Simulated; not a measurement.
The numbers below are computed, except where a source is named.
Mc I, configuration [Rn] 5f14 6d10 7p3 7d2 (a chosen configuration; the ground configuration is not known). Level of theory: Dirac Kohn-Sham, PBE, spin-unpolarised, spherical densities, point nucleus; open shells fill j = l - 1/2 first (a radial shooting solver on a logarithmic mesh with Libxc functionals).

Spin-orbit splittings of the eigenvalues, e(l+1/2) - e(l-1/2), with zeta = 2 splitting/(2l+1) and mean radii in bohr:

2p: occ. 6; splitting (eV) 12760; zeta (eV) 8507; <r> j=l-1/2 0.02917; <r> j=l+1/2 0.04326
3p: occ. 6; splitting (eV) 3104; zeta (eV) 2069; <r> j=l-1/2 0.09337; <r> j=l+1/2 0.1185
3d: occ. 10; splitting (eV) 505.3; zeta (eV) 202.1; <r> j=l-1/2 0.1008; <r> j=l+1/2 0.1075
4p: occ. 6; splitting (eV) 892.5; zeta (eV) 595.0; <r> j=l-1/2 0.2129; <r> j=l+1/2 0.2584
4d: occ. 10; splitting (eV) 138.0; zeta (eV) 55.20; <r> j=l-1/2 0.2495; <r> j=l+1/2 0.2612
4f: occ. 14; splitting (eV) 40.96; zeta (eV) 11.70; <r> j=l-1/2 0.2401; <r> j=l+1/2 0.2456
5p: occ. 6; splitting (eV) 260.4; zeta (eV) 173.6; <r> j=l-1/2 0.4347; <r> j=l+1/2 0.5225
5d: occ. 10; splitting (eV) 35.71; zeta (eV) 14.28; <r> j=l-1/2 0.5490; <r> j=l+1/2 0.5742
5f: occ. 14; splitting (eV) 7.924; zeta (eV) 2.264; <r> j=l-1/2 0.6504; <r> j=l+1/2 0.6657
6p: occ. 6; splitting (eV) 58.13; zeta (eV) 38.75; <r> j=l-1/2 0.9130; <r> j=l+1/2 1.134
6d: occ. 10; splitting (eV) 5.083; zeta (eV) 2.033; <r> j=l-1/2 1.399; <r> j=l+1/2 1.490
7p: occ. 3; splitting (eV) 7.077; zeta (eV) 4.718; <r> j=l-1/2 2.308; <r> j=l+1/2 3.073
7d: occ. 2; splitting (eV) 0.1601; zeta (eV) 0.06403; <r> j=l-1/2 6.026; <r> j=l+1/2 6.469

The calculation behind this took 0.26 s of wall time on one thread (processor not recorded).
